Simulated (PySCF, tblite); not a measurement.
Isomers of C5H6F3O2P. Computed with GFN2-xTB (tblite): harmonic, unscaled wavenumbers at the GFN2-xTB geometry, gas phase. Against measured fundamentals such values can be off by several per cent, at times by over 20. One conformer each.

Electronic energies: PBE0/pcSseg-1 single points on the GFN2-xTB geometries (PySCF, gas phase).

```json
{"SMILES": "CC#C[P@](=O)(O)CC(F)(F)F", "electronic energy, lowest = 0 (kcal/mol)": "0.0"}
{"SMILES": "C=CC[P@@](=O)(O)C(F)=C(F)F", "electronic energy, lowest = 0 (kcal/mol)": "20.3"}
{"SMILES": "C=C(C)[P@@](=O)(O)C(F)=C(F)F", "electronic energy, lowest = 0 (kcal/mol)": "18.0"}
```

Problem. How do GFN2-xTB zero-point energies change the relative energies?

Solution. 
```
                      SMILES  ZPE (kcal/mol)  of it from modes above 1550 cm⁻¹  electronic (kcal/mol)  with ZPE, lowest = 0 (kcal/mol)  lowest mode (cm⁻¹)  rings
    CC#C[P@](=O)(O)CC(F)(F)F            66.1                              30.0                    0.0                              0.0                  27      0
C=C(C)[P@@](=O)(O)C(F)=C(F)F            66.6                              31.9                   18.0                             18.4                  36      0
  C=CC[P@@](=O)(O)C(F)=C(F)F            66.4                              31.8                   20.3                             20.6                  35      0
```

The zero-point energies span 0.5 kcal/mol, from `CC#C[P@](=O)(O)CC(F)(F)F` to `C=C(C)[P@@](=O)(O)C(F)=C(F)F`. The order is unchanged.

Problem. And how do the electronic energies of GFN2-xTB itself compare?

Solution. `CC#C[P@](=O)(O)CC(F)(F)F` 0.0; `C=C(C)[P@@](=O)(O)C(F)=C(F)F` 9.5; `C=CC[P@@](=O)(O)C(F)=C(F)F` 12.7 kcal/mol, lowest = 0. Against the energies above, taken from the same isomer `CC#C[P@](=O)(O)CC(F)(F)F`, the largest difference is 8.5 kcal/mol.

Problem. What do entropy and thermal enthalpy add at 298.15 K and 1 bar (rigid rotor, harmonic oscillator, one conformer each)?

Solution. 
```tsv
SMILES	point group	symmetry number	S (cal/(mol K))	H − H(0) (kcal/mol)	ZPE + H − H(0) − TS (kcal/mol)
CC#C[P@](=O)(O)CC(F)(F)F	C1	1	118.6	8.95	39.7
C=C(C)[P@@](=O)(O)C(F)=C(F)F	C1	1	114.5	8.83	41.3
C=CC[P@@](=O)(O)C(F)=C(F)F	C1	1	115.5	8.75	40.7
```

Wall time of the runs with 17 atoms in the input: PBE0/pcSseg-1 NMR shielding in PySCF (3 runs), 47 to 56 s each. They ran on one thread of Arm Neoverse V1 or Arm Neoverse V2. The hosts were shared with other jobs, which can slow a run.
